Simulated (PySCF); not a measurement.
Ligands exchanged one at a time, B CH3-SiH3. Gas-phase values, no solvent. Strings in code marks are SMILES.

The four lowest singlet excitations (Tamm–Dancoff). Level of theory: TPSSh-D3(BJ)/def2-TZVP // PBE0-D3(BJ)/def2-TZVP run with PySCF. Excitations are Tamm–Dancoff values on a coarser integration grid. The basis has no diffuse functions, so Rydberg states are missing or too high.

```
state  energy (eV)  wavelength (nm)  oscillator strength
-----  -----------  ---------------  -------------------
S1            4.76              260                0.008
S2            5.90              210                0.002
S3            6.66              186                0.006
S4            6.88              180                0.070
```

Q: Name which member gives these states.
(A) `CB(C)C`
(B) `CB(C)[SiH3]`
(C) `CB([SiH3])[SiH3]`
(D) `[SiH3]B([SiH3])[SiH3]`

A: B, `CB(C)[SiH3]`
